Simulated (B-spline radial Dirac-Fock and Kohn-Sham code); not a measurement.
Method: Dirac-Fock ΔSCF + Breit + QED. Computed with a radial B-spline solver. Free neutral atoms.

Question: Order these X-ray lines by photon energy, lowest first.
A. Th Lβ1
B. Tl Lγ4
C. Cm Lβ5
D. Md Lβ5
E. Fm Lβ15
F. Ba Kβ3

Answer: B (15276.3 eV), A (16199.6 eV), C (18851.3 eV), E (19795.0 eV), D (21210.1 eV), F (36298.1 eV).
